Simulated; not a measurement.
Input:
A basis named .json is the Basis Set Exchange file of that set.

Input:
```yaml
crystal:
  periodic: [false, false, false]
  atoms:
    - {symbol: C, position_ang: [1.28265222, 0.82069459, -1.03248545]}
    - {symbol: Si, position_ang: [0.09716753, 0.03097980, -0.01004530]}
    - {symbol: O, position_ang: [-0.52370021, -1.35853633, -0.76341747]}
    - {symbol: O, position_ang: [-1.19796084, 1.07384487, 0.33558424]}
    - {symbol: O, position_ang: [0.40245126, -0.58049345, 1.53493315]}
    - {symbol: H, position_ang: [1.61588884, 1.82973172, -0.79306542]}
    - {symbol: H, position_ang: [2.05624026, 0.22810124, -1.51916842]}
    - {symbol: H, position_ang: [-0.49802104, -1.18730411, -1.71007525]}
    - {symbol: H, position_ang: [-1.28706691, 1.65594518, -0.42556368]}
    - {symbol: H, position_ang: [-0.38962176, -0.96287927, 1.92662024]}
basis:
  gaussian:
    orbitals: cc-pV_T+d_Z.json
    fitting: {mean_field: def2-universal-jkfit, correlation: cc-pVTZ-RIFIT.json}
total_charge: -1
magnetization: {spin_polarized: false}
correlation: {method: mp2, electrons: outside_noble_gas}
```

Question: Which total energy does the run end on?

Answer: -555.58291 Eh (RI-MP2/cc-pV(T+d)Z). The basis has 229 functions.

It need not be the lowest isomer of its formula. Whether it binds its extra electron was not tested at this geometry.
